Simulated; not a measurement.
Basis-set extrapolation for C2H2ClSi (`C#C[SiH]Cl`) radical (PBE0-D4/def2-TZVP geometry, frozen core). Multiplicity 2, UHF reference.

```csv
,def2-TZVPP,def2-QZVPP
HF,-825.345102,-825.369825
MP2 correlation,-0.575294,-0.622106
CCSD(T) correlation,-0.645189,not run
```

Energies in hartree. Use E(X) = E(∞) + A·exp(−7.88·√X) for Hartree–Fock and E(X) = E(∞) + B·X^(−2.97) for correlation, with X = 3 and 4, and add CCSD(T) minus MP2 of the smaller set to the MP2 limit.

What is the CCSD(T) energy at the basis-set limit?

HF limit: -825.369825 + (-0.024723) × 0.13774 = -825.37323. MP2 limit: -0.622106 + (-0.046812) × 0.74074 = -0.65678. Higher-order term: -0.645189 − (-0.575294) = -0.06990. Total: -826.09991 hartree, 68.8 kcal/mol below CCSD(T)/def2-TZVPP.

Wall times of runs on this molecule (6 atoms): PBE0-D4/def2-TZVPP single point, 8.5 s; CCSD(T)/def2-TZVPP single point, 3.6 min. They ran on 2 threads (processor not recorded). The program was a development build.
